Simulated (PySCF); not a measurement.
From one molecule to another.

First species: C₇H₁₁NOS.
InChI=1S/C7H11NOS/c1-4-7(2,5-8)6-10(3)9/h4H,1,6H2,2-3H3/t7-,10+/m0/s1

Second species: C5H10OSi2.
Structure used (GFN2-xTB), in Å, numbered top down from 1:
```
atom  x, y, z in Å
C1     3.1153   -0.0683   -0.9681
C2     2.4984   -0.6912   -0.1447
Si3    1.4566   -1.5945    1.0917
Si4   -0.7043   -0.7775    0.9455
C5    -0.8067    1.1208    0.6949
C6    -1.0000    0.9154   -0.8219
O7    -2.0187    1.6931   -1.4039
C8    -1.3582   -0.5776   -0.8440
H9     3.6718    0.4668   -1.6837
H10    1.5814   -3.0225    0.7693
H11    2.0897   -1.3697    2.3991
H12   -1.6986   -1.3053    1.8963
H13    0.0437    1.7494    0.9526
H14   -1.7005    1.5677    1.1279
H15   -0.0477    1.0873   -1.3467
H16   -1.8009    2.6242   -1.2916
H17   -2.4365   -0.6838   -0.9397
H18   -0.8935   -1.1282   -1.6579
```

Levels: PBE0/pcSseg-1 for dipole moment, HOMO energy, LUMO energy and HOMO–LUMO gap; GFN2-xTB for rotational constant A and rotational constant C. Geometries: GFN2-xTB. Each species is one conformer at its optimised geometry, gas phase, non-relativistic unless stated. Electronic properties by PySCF.

The conformers computed, where there is a choice (atom-mapped SMILES and torsion angles):
- `[CH2:1]=[CH:2][C@@:3]([CH3:4])([C:5]#[N:6])[CH2:7][S@@:8]([CH3:9])=[O:10]`: C1–C2–C3–C4 2°, C2–C3–C7–S8 176°, C3–C7–S8–C9 94°
- `[CH:1]#[C:2][SiH2:3][Si@H:4]1[CH2:5][C@H:6]([OH:7])[CH2:8]1`: C2–Si3–Si4–C5 -40°, H–O7–C6–C5 62°

```
             property   column X   column Y
        dipole moment     1.34 D     2.82 D
          HOMO energy   -7.36 eV   -6.81 eV
          LUMO energy   -0.37 eV   -0.70 eV
        HOMO–LUMO gap    6.99 eV    6.11 eV
rotational constant A  2.107 GHz  1.823 GHz
rotational constant C  0.730 GHz  0.640 GHz
```

Q: Which column belongs to which species?

A: Column X is the second species and column Y the first. The first has 21 atoms and 84 electrons, the second 18 and 76.

Q: How does each property change from the first species to the second?

A: dipole moment -1.48 D; HOMO energy -0.55 eV; LUMO energy +0.33 eV; HOMO–LUMO gap +0.88 eV; rotational constant A +0.284 GHz; rotational constant C +0.090 GHz.

On the first: The dipole matches unit charges of opposite sign 0.59 Å apart (1 e·Å = 4.8032 D).

On the second: The dipole equals about 4.5 × 10⁻³⁰ C·m (1 D = 3.33564 × 10⁻³⁰ C·m).

Of two timed runs behind this (PBE0/pcSseg-1 NMR shielding; inputs of 18 to 21 atoms), the shorter needed 55 s of wall time and the longer 1.9 min, on one thread of AMD EPYC or Arm Neoverse N1. The hosts were shared with other jobs, which can slow a run.
